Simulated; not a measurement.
All-electron atom: Cd25+ in [Ar] 3d5 (the NIST ground configuration).

Method: non-relativistic Kohn-Sham, PBE, spin-polarised, spherical densities, point nucleus; open shells are filled with parallel spins first (spin-orbit coupling, left out, can overturn this in heavy ions); relativity is left out, which matters for an element this heavy; computed with a radial shooting solver on a logarithmic mesh with Libxc functionals.

Energy parts (hartree):
total: -5097.66736
kinetic: 5096.55752
electron-nucleus: -11249.07273
Hartree: 1172.67230
exchange-correlation: -117.82445

Orbitals (lengths in bohr, moments of r in powers of bohr; r(max) is where P^2 peaks; r(90%) holds 90 % of the orbital's charge):
[
 {"orbital": "1s up", "occ.": "1", "eigenvalue (hartree)": "-979.3873", "r(max)": "0.02099", "r(90%)": "0.0564", "<r^2>": "0.001345"},
 {"orbital": "1s down", "occ.": "1", "eigenvalue (hartree)": "-979.3832", "r(max)": "0.02099", "r(90%)": "0.0564", "<r^2>": "0.001345"},
 {"orbital": "2s up", "occ.": "1", "eigenvalue (hartree)": "-173.3194", "r(max)": "0.1163", "r(90%)": "0.210", "<r^2>": "0.02194"},
 {"orbital": "2s down", "occ.": "1", "eigenvalue (hartree)": "-172.7860", "r(max)": "0.1161", "r(90%)": "0.210", "<r^2>": "0.02187"},
 {"orbital": "2p up", "occ.": "3", "eigenvalue (hartree)": "-164.2079", "r(max)": "0.09116", "r(90%)": "0.189", "<r^2>": "0.01656"},
 {"orbital": "2p down", "occ.": "3", "eigenvalue (hartree)": "-163.8235", "r(max)": "0.09102", "r(90%)": "0.189", "<r^2>": "0.01648"},
 {"orbital": "3s up", "occ.": "1", "eigenvalue (hartree)": "-57.17825", "r(max)": "0.3243", "r(90%)": "0.509", "<r^2>": "0.1390"},
 {"orbital": "3s down", "occ.": "1", "eigenvalue (hartree)": "-56.62581", "r(max)": "0.3251", "r(90%)": "0.511", "<r^2>": "0.1402"},
 {"orbital": "3p up", "occ.": "3", "eigenvalue (hartree)": "-53.64445", "r(max)": "0.3091", "r(90%)": "0.501", "<r^2>": "0.1313"},
 {"orbital": "3p down", "occ.": "3", "eigenvalue (hartree)": "-53.05580", "r(max)": "0.3101", "r(90%)": "0.504", "<r^2>": "0.1326"},
 {"orbital": "3d up", "occ.": "5", "eigenvalue (hartree)": "-47.53447", "r(max)": "0.2491", "r(90%)": "0.465", "<r^2>": "0.1058"},
 {"orbital": "3d down", "occ.": "0", "eigenvalue (hartree)": "-46.80494", "r(max)": "0.2505", "r(90%)": "0.469", "<r^2>": "0.1074"}
]

The highest occupied level is 3d up at -1293.5 eV. Spin moment in Bohr magnetons: 5. Summed over all electrons, <r^2> = 1.746 bohr^2, which gives a Langevin (diamagnetic) susceptibility term of -1.38 x 10^-6 cm^3/mol. The electron density at the nucleus is 7.767e+04 e/bohr^3. The spin density at the nucleus is -5.35 e/bohr^3 (1s -0.71, 2s -16.33, 3s 11.68). The density falls to 0.001 e/bohr^3 at r = 1.02 bohr.

The calculation behind this took 0.12 s of wall time on one thread (processor not recorded).
